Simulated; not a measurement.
All-electron atom: Bi4+ in [Xe] 4f14 5d10 6s1. Method: scalar-relativistic Kohn-Sham, PBE, spin-polarised, spherical densities, finite nucleus; open shells are filled with parallel spins first (spin-orbit coupling, left out, can overturn this in heavy ions); Fermi nuclear charge, rms radius 5.5211 fm; computed with a radial shooting solver on a logarithmic mesh with Libxc functionals.

Normalised radial functions P(r) = r R(r), r in bohr:

```
   r/bohr * 4f down, o 5p down, + 6s up (the largest magnitude, 1.55, reaches the edge; | marks zero, & curves that meet)
 0.002324                             &+
 0.003638                             & +
 0.005694                             *o+
 0.008912                             * &
  0.01395                             *+ o
  0.02183                            +*    o
  0.03417                           + *     o
  0.05349                           + |* o
  0.08372                         o   |+  *
    0.131                     o       |   +     *
   0.2051                            +|o                  *
    0.321                        +    |           o              *
   0.5024                          o  |   +                 *
   0.7864        o                    |     +    *
    1.231               o     +       | *
    1.926              +           o  *
    3.015                       +     &
    4.719                            +&
    7.387                             &
```

4f down: eigenvalue -193.80 eV, 0 radial nodes, <r> = 0.441 bohr, 90 % of the charge inside 0.697 bohr. 5p down: eigenvalue -136.72 eV, 3 radial nodes at r = 0.0683, 0.197, 0.476 bohr, <r> = 0.945 bohr, 90 % of the charge inside 1.36 bohr. 6s up: eigenvalue -51.408 eV, 5 radial nodes at r = 0.0183, 0.0740, 0.190, 0.427, 0.979 bohr, <r> = 1.95 bohr, 90 % of the charge inside 2.77 bohr.

Time and hardware: the run behind this took 0.41 s of wall time on one thread (processor not recorded).
